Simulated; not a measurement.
Species: Rf II. Configuration: [Rn] 5f14 6d(up 1, down 1) 7s(up 0.5, down 0.5) (fractional occupations, a model configuration).

Method: scalar-relativistic Kohn-Sham, PBEsol, spin-polarised, spherical densities, finite nucleus; Fermi nuclear charge, rms radius 5.95 fm (estimated from 0.836 A^(1/3) + 0.57 fm); computed with a radial shooting solver on a logarithmic mesh with Libxc functionals.

Energy parts (eV):
part                       energy
total                 -1046328.04
kinetic                1308440.32
electron-nucleus      -2719968.62
Hartree                 381086.21
exchange-correlation    -15885.95

Orbitals (lengths in bohr, moments of r in powers of bohr; <r^-3> diverges for s and p1/2):
orbital  occ.  eigenvalue (eV)      <r>  <r^-3>      <r^2>
1s          2        -157603.6  0.01124       -  0.0001812
2s          2        -30976.89  0.04713       -   0.002661
2p          6        -24415.98  0.04577   81630   0.002577
3s          2        -8122.587   0.1222       -    0.01714
3p          6        -6349.555   0.1295   20800    0.01950
3d         10        -5096.227   0.1187    2028    0.01646
4s          2        -2218.151   0.2616       -    0.07721
4p          6        -1642.197   0.2876    5828    0.09391
4d         10        -1164.607   0.2970   529.7     0.1013
4f         14        -694.1726   0.2851   123.3    0.09407
5s          2        -530.7178   0.5251       -     0.3083
5p          6        -343.4252   0.5997    1560     0.4036
5d         10        -176.4741   0.6880   120.6     0.5374
6s          2         -84.2821    1.141       -      1.455
6p          6         -40.5376    1.458   240.3      2.396
5f         14         -24.5597   0.9416   16.36      1.070
7s          1         -11.9477    3.066       -      10.56
6d          2          -8.6497    2.511   6.857      7.459

The highest occupied level is 6d at -8.650 eV. The density falls to 0.001 e/bohr^3 at r = 4.47 bohr.

Cost: the calculation behind this needed 0.53 s of wall time on one thread (processor not recorded).
